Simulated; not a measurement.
`BS[CH2][GeH3]` + `O=C[SeH]` → `O=C[Se][GeH3]` + `BSC`  (ligand exchange at a Ge–C bond)

Calculated with an electronic-structure code (gas phase, PBE0-D4/def2-TZVP geometries, no zero-point term in ΔE). CCSD(T)/CBS adds triple-zeta CCSD(T) − MP2 to the extrapolated MP2 energy (def2 sets, frozen cores). DFT in def2-TZVPP. For Ge, Se outer-core shells are correlated without core-valence functions, which leaves a few kJ/mol of doubt a bond. Scalar relativity is left out up to krypton. One conformer a species, not always the lowest.

```csv
level,ΔE (kJ/mol)
r2SCAN-D4,-85.5
HF/def2-TZVPP,-90.5
CCSD/def2-TZVPP,-80.0
HF/def2-QZVPP,-90.1
```

Question: What does CCSD(T)/CBS give? (Best estimate.)

Answer: Computed: -81.6 kJ/mol. The listed levels differ from it by -3.9, -8.9, 1.6, -8.5 kJ/mol.

Largest T1 diagnostic among the species: 0.015.

In def2-TZVPP, CCSD(T) changes the Hartree–Fock value by +10.4 kJ/mol (the triples alone add +0.0 kJ/mol) and MP2 changes it by +8.0 kJ/mol.

CCSD(T)/CBS has its own doubt, a few kJ/mol and more with outer-core shells, so smaller differences from it don't rank the levels.

Wall times of runs on species here (5 to 11 atoms): PBE0-D4/def2-TZVPP single point (4 runs), 1.7 to 3.3 s each; CCSD(T)/def2-TZVPP single point (4 runs), 17 s to 2.7 min each. They ran on 2 to 4 threads of Arm Neoverse N1 or Arm Neoverse V2 (where recorded). Some hosts were shared with other jobs. The program was a development build.
